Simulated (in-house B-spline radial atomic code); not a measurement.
Ionising Db³⁺ with different functionals

Computed with a B-spline radial code for spherical atoms: four-component Dirac-Coulomb Hamiltonian, Fermi nucleus of rms radius 5.95995 fm, spin-restricted, spherical fractional occupations for the functionals, and exact exchange of hybrids averaged over the configuration. The ionisation energy is the difference of two self-consistent energies, [Rn] 5f14 6d2 → [Rn] 5f14 6d1, without Breit or QED terms; ε is the level of the shell that loses the electron (mean over j). The electron is taken from both j subshells in proportion to 2j + 1, so the result is a j average, not the step between ground levels.

| method | rung | ΔSCF (eV) | -ε(6d) (eV) |
| --- | --- | --- | --- |
| B3LYP | global hybrid | 32.75 | 28.58 |
| B97-1 | global hybrid | ? | ? |
| BHandHLYP | global hybrid | ? | ? |
| HSE06 | range-separated hybrid | 32.53 | 28.26 |

Problem. What does BHandHLYP give?

Solution. ΔSCF 32.55 eV, and -ε(6d) = 30.07 eV.

Problem. What does B97-1 give?

Solution. ΔSCF 32.48 eV, and -ε(6d) = 28.39 eV.

Problem. Among the functionals, which spreads more, the ΔSCF values or the orbital energies?

Solution. The orbital energies: ΔSCF values span about 0.27 eV and the orbital energies 1.80 eV; here energy differences depend much less on the functional than eigenvalues do.

Problem. How do they compare with the NIST value?

Solution. NIST lists 33 eV ± 1.7 (tabulated theory, ground level to ground level). Errors run from -0.52 to -0.25 eV; all lie within about twice that uncertainty, so the table can't rank the methods.

Cost: 4 timed runs behind this needed 3.2 to 13 s of wall time each, on one thread (processor not recorded).
